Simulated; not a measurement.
All-electron atom: the fermium ion Fm56+ in [Kr] 4d8.

All-electron calculation, scalar-relativistic Kohn-Sham, LB94 model potential, spin-polarised, spherical densities, finite nucleus; open shells are filled with parallel spins first (spin-orbit coupling, left out, can overturn this in heavy ions); Fermi nuclear charge, rms radius 5.89 fm (estimated from 0.836 A^(1/3) + 0.57 fm). Program: a radial shooting solver on a logarithmic mesh with Libxc functionals.

Energy parts (eV):
kinetic: 1090924.32
electron-nucleus: -2132292.39
Hartree: 172672.00
(The LB94 potential has no energy functional, so no total or exchange-correlation energy is given.)

Orbitals (lengths in bohr, moments of r in powers of bohr; <r^-3> diverges for s and p1/2; r(max) is where P^2 peaks):
| orbital | occ. | eigenvalue (eV) | r(max) | <r^-3> | <r^2> |
|---|---|---|---|---|---|
| 1s up | 1 | -146000.3 | 0.006911 | - | 0.0002043 |
| 1s down | 1 | -146000.5 | 0.006911 | - | 0.0002043 |
| 2s up | 1 | -30665.79 | 0.04220 | - | 0.003015 |
| 2s down | 1 | -30664.90 | 0.04220 | - | 0.003015 |
| 2p up | 3 | -25245.07 | 0.03704 | 68750 | 0.002833 |
| 2p down | 3 | -25244.30 | 0.03704 | 68760 | 0.002832 |
| 3s up | 1 | -10128.22 | 0.1199 | - | 0.01906 |
| 3s down | 1 | -10127.07 | 0.1199 | - | 0.01907 |
| 3p up | 3 | -8641.705 | 0.1246 | 17620 | 0.02102 |
| 3p down | 3 | -8640.826 | 0.1246 | 17610 | 0.02103 |
| 3d up | 5 | -7535.986 | 0.1022 | 1800 | 0.01752 |
| 3d down | 5 | -7534.009 | 0.1022 | 1800 | 0.01753 |
| 4s up | 1 | -4568.833 | 0.2572 | - | 0.07776 |
| 4s down | 1 | -4564.580 | 0.2571 | - | 0.07771 |
| 4p up | 3 | -4039.524 | 0.2750 | 5794 | 0.08891 |
| 4p down | 3 | -4034.849 | 0.2749 | 5803 | 0.08888 |
| 4d up | 5 | -3603.999 | 0.2714 | 585.3 | 0.08955 |
| 4d down | 3 | -3599.616 | 0.2713 | 586.8 | 0.08949 |

The highest occupied level is 4d down at -3599.6 eV. Summed over all electrons, <r^2> = 1.768 bohr^2, which gives a Langevin (diamagnetic) susceptibility term of -1.4 x 10^-6 cm^3/mol. The density falls to 0.001 e/bohr^3 at r = 0.80 bohr. Spin moment in Bohr magnetons: 2. The electron density at the nucleus is 1.369e+07 e/bohr^3 (large components only). The spin density at the nucleus is -76.5 e/bohr^3 (1s 11.1, 2s -120.2, 3s 175.0, 4s -142.5).

Timing: the run behind this needed 0.19 s (wall time) on one thread (processor not recorded).
